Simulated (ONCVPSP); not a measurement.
Plane-wave convergence, ONCV potential for potassium

K (Z = 19), optimised norm-conserving Vanderbilt (ONCV), made with ONCVPSP 4.0.1 (PBE, scalar-relativistic). Core [Ne], reference 3s2 3p6 3d0.5 4s0.5. Waves: 3s+4s: rc 1.80 bohr, ncon 5, nbas 9, qcut 8.2 1/bohr, 2 projectors; 3p: rc 1.40 bohr, ncon 4, nbas 8, qcut 5.4 1/bohr, 3 projectors, debl 3.3 Ha; 3d: rc 4.00 bohr, ncon 4, nbas 7, qcut 2.6 1/bohr, 1 projector. Local part: polynomial inside 1.25 bohr (lpopt 5, dvloc0 0 Ha). Core correction: Teter function, fcfact 5, rcfact 1.1.

Question: For each optimised wave give the share of its norm inside rc, the residual kinetic energy above qcut (Ha) and the cutoffs (Ha) for errors of 10, 1, 0.1 and 0.01 mHa per electron.

Answer:

| wave | norm inside rc | residual KE | 10 mHa | 1 mHa | 0.1 mHa | 0.01 mHa |
| --- | --- | --- | --- | --- | --- | --- |
| 3s | 0.870 | 2.6e-07 | 15.4 | 21.0 | 25.3 | 28.8 |
| 4s | 0.027 | 3.6e-08 | 7.0 | 15.4 | 21.2 | 25.8 |
| 3p | 0.546 | 1.5e-04 | 8.5 | 11.3 | 28.8 | 96.5 |
| p projector 2 | 0.081 | 2.3e-04 | 9.4 | 12.2 | 22.7 | 63.5 |
| p projector 3 | 0.074 | 9.8e-04 | 12.4 | 14.8 | 43.8 | 153.2 |
| 3d | 0.130 | 4.4e-04 | 1.9 | 3.0 | 8.4 | 87.7 |

The occupied waves need 21 Ha and 29 Ha for 1 and 0.1 mHa. 1 of 4 tests not solved or not reliable.

The ONCVPSP run behind this took 4.8 s of wall time on one thread (processor not recorded).
